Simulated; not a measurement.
Isolated molecules relaxed with PBE0-D4/def2-TZVP; ΔE leaves out vibrations. CCSD(T)/CBS is the MP2 limit (def2-TZVPP, def2-QZVPP) plus CCSD(T) − MP2 in def2-TZVPP, frozen cores. This one scheme is used for every species. DFT in def2-TZVPP. B3LYP here is the variant with VWN-RPA as its local correlation; programs differ in this. HSE06 is defined as in plane-wave codes. One conformer a species, not always the lowest.

Consider the ligand exchange at a B–O bond: `COB(C)S` + NH₃ → `CB(N)S` + CH₃OH.

(1) Is it downhill or uphill in electronic energy at CCSD(T)/CBS, and by how much? (An estimate is asked.)

(2) What do these levels give: r2SCAN-D4, B97M-V, r2SCAN0-D4, HSE06-D4, B2PLYP, PBE0, B3LYP, HSE06, BHLYP, HF/def2-SVP, CCSD(T)/def2-SVP, MP2/def2-QZVPP? (Estimate.)

Largest T1 diagnostic among the species: 0.012.

## Answers

(1) Computed: Uphill: ΔE = +0.25 eV.

(2) The program gave: r2SCAN-D4 0.25, B97M-V 0.29, r2SCAN0-D4 0.23, HSE06-D4 0.19, B2PLYP 0.22, PBE0 0.17, B3LYP 0.19, HSE06 0.17, BHLYP 0.19, HF/def2-SVP 0.19, CCSD(T)/def2-SVP 0.27, MP2/def2-QZVPP 0.25 eV.

The D4 term adds +0.04 eV with B3LYP and +0.02 eV with PBE0; it sums over pairs of atoms, weighted by their polarisabilities, and B3LYP, whose exchange is more repulsive, gets the larger term. In def2-TZVPP, CCSD(T) changes the Hartree–Fock value by +0.06 eV (the triples alone add +0.02 eV) and MP2 changes it by +0.06 eV. Leaving LDA and LC-ωPBE aside and taking each functional with its dispersion term where it has one, the values spread over 0.09 eV, from HSE06-D4 to B97M-V. LDA lies +0.04 eV from PBE without D4.

Wall times of runs on species here (4 to 12 atoms): LC-wPBE/def2-TZVPP single point (2 runs), 0.75 to 1.9 s each; r2SCAN0-D4/def2-TZVPP single point (4 runs), 0.86 to 3.9 s each; MP2/def2-QZVPP single point (2 runs), 15 to 21 s each; PBE0-D4/def2-TZVP vibrational analysis (4 runs), 7.5 s to 1.9 min each. They ran on 2 to 4 threads of AMD EPYC 7R13 or AMD EPYC 9B14 (where recorded). Some hosts were shared, and the program was a development build.
